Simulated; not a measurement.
Values are calculated unless marked as measured or tabulated.
Species: neutral berkelium. Configuration: [Rn] 5f9.5 7s1.5 (fractional occupations, a model configuration). Level of theory: scalar-relativistic Kohn-Sham, PBE, spin-polarised, spherical densities, finite nucleus; open shells are filled with parallel spins first (spin-orbit coupling, left out, can overturn this in heavy ions); Fermi nuclear charge, rms radius 5.82 fm (estimated from 0.836 A^(1/3) + 0.57 fm) (a radial shooting solver on a logarithmic mesh with Libxc functionals). Some entries of the table are withheld. Estimate them.

| orbital | occ. | eigenvalue (eV) | <r> (bohr) |
|---|---|---|---|
| 1s up | 1 | -132055.6 | 0.01260 |
| 1s down | 1 | -132055.6 | 0.01260 |
| 2s up | 1 | -25204.28 | 0.05284 |
| 2s down | 1 | -25204.26 | 0.05284 |
| 2p up | 3 | -20537.88 | 0.04999 |
| 2p down | 3 | -20537.86 | 0.04999 |
| 3s up | 1 | -6468.840 | 0.1365 |
| 3s down | 1 | -6468.316 | 0.1365 |
| 3p up | 3 | -5189.098 | 0.1419 |
| 3p down | 3 | -5188.544 | 0.1419 |
| 3d up | 5 | -4165.356 | 0.1295 |
| 3d down | 5 | -4164.921 | 0.1295 |
| 4s up | 1 | -1695.731 | 0.2939 |
| 4s down | 1 | -1695.396 | 0.2939 |
| 4p up | 3 | -1278.413 | 0.3188 |
| 4p down | 3 | -1278.137 | 0.3188 |
| 4d up | 5 | -888.8470 | 0.3298 |
| 4d down | 5 | -888.5391 | 0.3298 |
| 4f up | 7 | -487.4988 | 0.3215 |
| 4f down | 7 | -487.0005 | 0.3214 |
| 5s up | 1 | -382.6946 | 0.6019 |
| 5s down | 1 | -381.0744 | 0.6009 |
| 5p up | 3 | -250.6431 | 0.6805 |
| 5p down | 3 | -248.5387 | 0.6791 |
| 5d up | 5 | -119.9337 | 0.7906 |
| 5d down | 5 | -117.4151 | 0.7891 |
| 6s up | 1 | -53.2578 | (1) |
| 6s down | 1 | -50.8776 | (2) |
| 6p up | 3 | -22.8533 | 1.695 |
| 6p down | 3 | -21.1098 | 1.719 |
| 7s up | 1 | -3.6868 | 4.092 |
| 7s down | 0.5 | -3.1683 | 4.241 |
| 5f up | 7 | -2.5261 | 1.272 |
| 5f down | 2.5 | -0.1213 | 1.374 |

Answer. 
(1) 6s up <r> (bohr): 1.332
(2) 6s down <r> (bohr): 1.341

The calculation behind this took 0.7 s (wall time) on one thread (processor not recorded).
